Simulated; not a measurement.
Tm+, configuration [Kr] 4d10 4f13 5s2 5p5 6s1 6p1 (not the ground configuration).

Calculated with a radial shooting solver on a logarithmic mesh with Libxc functionals: Dirac Kohn-Sham, PBE, spin-unpolarised, spherical densities, finite nucleus; open shells fill j = l - 1/2 first; Fermi nuclear charge, rms radius 5.2256 fm.

Energy parts (eV):
part                      energy
total                 -369515.27
kinetic                409066.49
electron-nucleus      -915023.43
Hartree                144236.17
exchange-correlation    -7794.50

Orbitals (lengths in bohr, moments of r in powers of bohr; r(max) is where P^2 peaks):
| orbital | occ. | eigenvalue (eV) | <r> | r(max) |
|---|---|---|---|---|
| 1s1/2 | 2 | -59216.28 | 0.02001 | 0.01261 |
| 2s1/2 | 2 | -9995.930 | 0.08430 | 0.07207 |
| 2p1/2 | 2 | -9529.493 | 0.07008 | 0.05403 |
| 2p3/2 | 4 | -8549.289 | 0.07746 | 0.06035 |
| 3s1/2 | 2 | -2256.121 | 0.2205 | 0.2035 |
| 3p1/2 | 2 | -2050.592 | 0.2103 | 0.1912 |
| 3p3/2 | 4 | -1843.603 | 0.2241 | 0.2043 |
| 3d3/2 | 4 | -1492.579 | 0.1973 | 0.1611 |
| 3d5/2 | 6 | -1447.338 | 0.2016 | 0.1648 |
| 4s1/2 | 2 | -454.6862 | 0.4980 | 0.4648 |
| 4p1/2 | 2 | -371.9999 | 0.5064 | 0.4666 |
| 4p3/2 | 4 | -325.3462 | 0.5384 | 0.4946 |
| 4d3/2 | 4 | -189.2511 | 0.5656 | 0.4964 |
| 4d5/2 | 6 | -180.7713 | 0.5770 | 0.5055 |
| 5s1/2 | 2 | -66.2008 | 1.221 | 1.090 |
| 5p1/2 | 2 | -43.5761 | 1.368 | 1.187 |
| 5p3/2 | 3 | -37.6005 | 1.472 | 1.272 |
| 4f5/2 | 6 | -16.6154 | 0.7767 | 0.4938 |
| 4f7/2 | 7 | -15.4062 | 0.7940 | 0.4993 |
| 6s1/2 | 1 | -11.3904 | 3.333 | 2.951 |
| 6p1/2 | 1 | -7.4526 | 4.069 | 3.581 |
| 6p3/2 | 0 | -6.8701 | 4.313 | 3.805 |

The highest occupied level is 6p1/2 at -7.453 eV. The electron density at the nucleus is 9.497e+05 e/bohr^3. Summed over all electrons, <r^2> = 64.15 bohr^2, which gives a Langevin (diamagnetic) susceptibility term of -50.8 x 10^-6 cm^3/mol.

Timing: the calculation behind this took 0.24 s on one thread (processor not recorded).
